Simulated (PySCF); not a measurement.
## Structure from NMR data

An unknown has the formula C5H13NSi2. Its calculated NMR data are:

¹H NMR (600 MHz, computed): δ 4.61 (s, 6H), 3.80 (s, 2H), 2.19 (m, 1H), 1.33 (m, 2H), 0.49 (m, 2H).

¹³C{¹H} NMR (computed): δ 51.7 (CH2), 34.8 (CH2, 2C), 17.2 (C), 5.6 (CH).

- GFN2-xTB structure
- PBE0/pcSseg-1 with gauge-including orbitals
- program: PySCF 2.14.0 with density-fitted response routines
- averaged over atoms made equivalent by symmetry, fast rotation or ring inversion, a single conformation, in vacuum, non-relativistic

References, each an isolated molecule treated in the same way: ¹H and ¹³C against TMS.

Question: Which of these isomers gave the spectra?
A. C=C[C@@H]1C[C@@H]1N([SiH3])[SiH3]
B. CN[C@H]1[SiH2]C=CC[SiH2]1
C. C=CN1[C@@H](C)C[Si@@H]1[SiH3]
D. [SiH3]N([SiH3])C[C@]12C[C@H]1C2

Answer: D. 

1. Rings plus π bonds: 2 (2 rings in the answer).
2. 4 carbon signals for 5 carbons: some carbons are equivalent by symmetry or fast rotation.
3. Carbon types of the structure: 1 × C, 1 × CH, 3 × CH2, leaving 6 H on heteroatoms.
4. δC 51.7: sp3 CH2 bonded to N; the inductive effect lowers its shielding.
5. δC 34.8, 17.2, 5.6: three-membered-ring carbon.
6. δH 4.61: hydrogen on a silicon bonded to N.
7. δH 3.80: hydrogen on an sp3 CH2 bonded to N; its carbon carries N, hence the downfield position.
8. δH 2.19, 1.33, 0.49: hydrogen on a three-membered-ring carbon.

The others: C=C[C@@H]1C[C@@H]1N([SiH3])[SiH3] would give 5 carbon signals, not 4; C=CN1[C@@H](C)C[Si@@H]1[SiH3] would give 5 carbon signals, not 4; CN[C@H]1[SiH2]C=CC[SiH2]1 would give 5 carbon signals, not 4.

Shifts are as computed. Against solution values, carbons near 30 ppm lie about +3 ppm off and those near 130 ppm about +5 ppm. Of 1309 compounds with measured shifts, 239 miss one by over three times the rms of a fit or turn the order of signals round; such compounds aren't used in these exercises. Multiplicities follow the n + 1 count of equivalent neighbours, as no J values were calculated; m marks all less simple cases, F and P coupling included.

Timing: 4 timed runs behind this (PBE0/pcSseg-1 NMR shielding; inputs of 21 atoms) took 47 s to 2.9 min of wall time each, on one thread of various Arm Neoverse and Intel Xeon processors. The hosts were shared with other jobs, which can slow a run.
